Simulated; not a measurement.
Species: Lr. Configuration: [Rn] 5f14 7s2 7p1 (the NIST ground configuration). Calculated with a radial shooting solver on a logarithmic mesh with Libxc functionals: Dirac Kohn-Sham, PBE, spin-unpolarised, spherical densities, finite nucleus; open shells are shared between the two j in proportion to 2j + 1; Fermi nuclear charge, rms radius 5.95 fm (estimated from 0.836 A^(1/3) + 0.57 fm).

Unscreened Slater integrals over Kohn-Sham orbitals (hartree). Large and small components are both included. Empty in this configuration: 6d3/2.

\begin{tabular}{lr}
integral & value \\ \hline
F0(7p3/2,7p3/2) & 0.16362 \\
F2(7p3/2,7p3/2) & 0.086890 \\
F0(7p3/2,7p1/2) & 0.18023 \\
G2(7p3/2,7p1/2) & 0.087236 \\
F0(7p3/2,7s1/2) & 0.19503 \\
G1(7p3/2,7s1/2) & 0.085105 \\
F0(7p3/2,5f7/2) & 0.21591 \\
F2(7p3/2,5f7/2) & 0.023464 \\
G2(7p3/2,5f7/2) & 0.0056674 \\
G4(7p3/2,5f7/2) & 0.0049574 \\
F0(7p3/2,6d3/2) & 0.20076 \\
F2(7p3/2,6d3/2) & 0.068880 \\
G1(7p3/2,6d3/2) & 0.047820 \\
G3(7p3/2,6d3/2) & 0.033435 \\
F0(7p1/2,7p1/2) & 0.20515 \\
F0(7p1/2,7s1/2) & 0.23014 \\
G1(7p1/2,7s1/2) & 0.14349 \\
F0(7p1/2,5f7/2) & 0.26765 \\
G4(7p1/2,5f7/2) & 0.0079066 \\
F0(7p1/2,6d3/2) & 0.24142 \\
G1(7p1/2,6d3/2) & 0.093161 \\
F0(7s1/2,7s1/2) & 0.27002 \\
F0(7s1/2,5f7/2) & 0.34525 \\
G3(7s1/2,5f7/2) & 0.016494 \\
F0(7s1/2,6d3/2) & 0.29316 \\
G2(7s1/2,6d3/2) & 0.11828 \\
F0(5f7/2,5f7/2) & 0.90475 \\
F2(5f7/2,5f7/2) & 0.44593 \\
F4(5f7/2,5f7/2) & 0.29089 \\
F6(5f7/2,5f7/2) & 0.21361 \\
F0(5f7/2,6d3/2) & 0.43724 \\
F2(5f7/2,6d3/2) & 0.12051 \\
G3(5f7/2,6d3/2) & 0.046697 \\
G5(5f7/2,6d3/2) & 0.034941 \\
F0(6d3/2,6d3/2) & 0.33545 \\
F2(6d3/2,6d3/2) & 0.16725 \\
\end{tabular}

Time and hardware: the run behind this needed 0.23 s of wall time on one thread of AMD EPYC 7R43. The host was shared, so the time is rough.
